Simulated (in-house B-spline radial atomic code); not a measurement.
Inner levels of meitnerium as electrons are removed. A shift is the extra binding of the orbital against the neutral atom ([Rn] 5f14 6d3/2(4) 6d5/2(3) 7s2). The density at the nucleus is averaged over the nuclear charge. Computed with a radial B-spline atomic code at the basis-set limit: Dirac-Hartree-Fock, jj configuration that fills j = l - 1/2 first, finite nuclei.

For ions that NIST doesn't list, the configuration is carried over from the isoelectronic series.

A number in brackets counts the electrons of a j subshell.

```csv
ion,configuration,shift of 1s1/2 (eV),radius of 1s1/2 (bohr),Σ<r²> (bohr²),change of density at nucleus (bohr⁻³)
Mt96+,[Ne] 3s2 3p1/2(1),10776.2,0.010334,0.054415,-268631
Mt97+,[Ne] 3s2,?,?,?,?
Mt98+,[Ne] 3s1,11550.5,0.01033,0.030137,-832952
Mt99+,[He] 2s2 2p6,11911.9,0.010329,0.017349,-1.3176e+06
Mt100+,[He] 2s2 2p1/2(2) 2p3/2(3),12629.9,0.010326,0.014757,-1.28793e+06
Mt101+,[He] 2s2 2p1/2(2) 2p3/2(2),?,?,?,?
Mt102+,[He] 2s2 2p1/2(2) 2p3/2(1),14081.4,0.010319,0.0097089,-1.22771e+06
Mt103+,[He] 2s2 2p1/2(2),?,?,?,?
Mt104+,[He] 2s2 2p1/2(1),15898.9,0.010304,0.0058359,-1.48464e+06
Mt105+,[He] 2s2,16994.4,0.010293,0.0044562,-1.78163e+06
Mt106+,[He] 2s1,17838.9,0.010292,0.0023669,-3.59353e+06
Mt107+,1s2,18688.8,0.010287,0.00030648,-5.43274e+06
Mt108+,1s1,21278.2,0.010232,0.00015162,-1.38013e+07
```

Q: Fill in the row of Mt97+.

A: shift of 1s1/2 (eV): 11191.3; radius of 1s1/2 (bohr): 0.010331; Σ<r²> (bohr²): 0.043069; change of density at nucleus (bohr⁻³): -354749.

Q: Fill in the row of Mt101+.

A: shift of 1s1/2 (eV): 13353; radius of 1s1/2 (bohr): 0.010322; Σ<r²> (bohr²): 0.012211; change of density at nucleus (bohr⁻³): -1.25797e+06.

Q: Fill in the row of Mt103+.

A: shift of 1s1/2 (eV): 14814.9; radius of 1s1/2 (bohr): 0.010315; Σ<r²> (bohr²): 0.0072506; change of density at nucleus (bohr⁻³): -1.19716e+06.

Time and hardware: 14 timed runs behind this took 0.07 to 1.8 s of wall time each (median 0.17 s), on one thread (processor not recorded).
